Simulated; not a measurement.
Values are calculated unless marked as measured or tabulated.
Neutral plutonium, configuration [Xe] 4f14 5d10 5f8 6p6 7s2 (not the ground configuration). Level of theory: scalar-relativistic Kohn-Sham, SOGGA, spin-unpolarised, spherical densities, finite nucleus; Fermi nuclear charge, rms radius 5.8948 fm (a radial shooting solver on a logarithmic mesh with Libxc functionals).

Local quantities along the radius. ELF = 1/(1 + alpha^2) is the electron localisation function; alpha = (tau - tau_W)/tau_unif compares the Pauli kinetic energy density with that of the uniform gas. tau is taken from the large components.

r (bohr),ELF,alpha
0.000862,1.000,0.01943
0.001187,0.999,0.02264
0.001648,0.999,0.02774
0.002269,0.999,0.03588
0.003125,0.997,0.05012
0.004304,0.994,0.07730
0.005927,0.982,0.1351
0.008162,0.931,0.2722
0.01133,0.721,0.6221
0.0156,0.400,1.225
0.02149,0.366,1.315
0.02959,0.620,0.7837
0.04075,0.744,0.5869
0.05612,0.535,0.9325
0.07729,0.361,1.330
0.1073,0.654,0.7277
0.1478,0.599,0.8182
0.2035,0.318,1.466
0.2802,0.680,0.6856
0.3859,0.583,0.8464
0.5314,0.314,1.479
0.7377,0.658,0.7206
1.016,0.434,1.141
1.399,0.350,1.363
1.927,0.397,1.231
2.653,0.192,2.053
3.654,0.208,1.953
5.072,0.522,0.9570
6.985,0.442,1.125
9.619,0.049,4.398
13.25,0.000,66.03

On this mesh the ELF has minima near r = 0.018, 0.077, 0.20, 0.53, 1.2, 3.1 bohr, which separate the shells, and maxima near 0.041 (0.74), 0.13 (0.70), 0.33 (0.71), 0.74 (0.66), 1.6 (0.41), 6.0 (0.55).

Timing: the run behind this took 0.18 s of wall time on one thread of Arm Neoverse V2. The host was shared with other jobs, which can slow a run.
